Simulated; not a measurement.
Coulomb parameter of the 5f shell of the curium ion Cm+ in the model configuration [Rn] 5f6 6d1 7s2, as a second difference U = [E(n + 0.25) + E(n - 0.25) - 2 E(n)] / (0.25)^2 with all orbitals relaxed. "Bare": the charge of the atom changes with n. "Screened": the 6d shell takes up the change at fixed total charge, which measures U(5f,5f) + U(6d,6d) - 2 U(5f,6d). Method: scalar-relativistic Kohn-Sham, SCAN, spin-unpolarised, spherical densities, finite nucleus; meta-GGA in the generalised Kohn-Sham scheme; Fermi nuclear charge, rms radius 5.8153 fm; computed with a radial shooting solver on a logarithmic mesh with Libxc functionals.

case                     configuration  E - E(n) (eV)
start                 [Rn] 5f6 6d1 7s2          0.000
bare +0.25         [Rn] 5f6.25 6d1 7s2         -4.256
bare -0.25         [Rn] 5f5.75 6d1 7s2          5.074
screened +0.25  [Rn] 5f6.25 6d0.75 7s2         -2.056
screened -0.25  [Rn] 5f5.75 6d1.25 7s2          2.236

U(bare) = 13.076 eV, U(screened by 6d) = 2.883 eV, against the Slater integral F0(5f,5f) = 21.143 eV with frozen orbitals.

Timing: 5 timed runs behind this needed 0.13 to 0.23 s of wall time each (median 0.14 s), on one thread (processor not recorded).
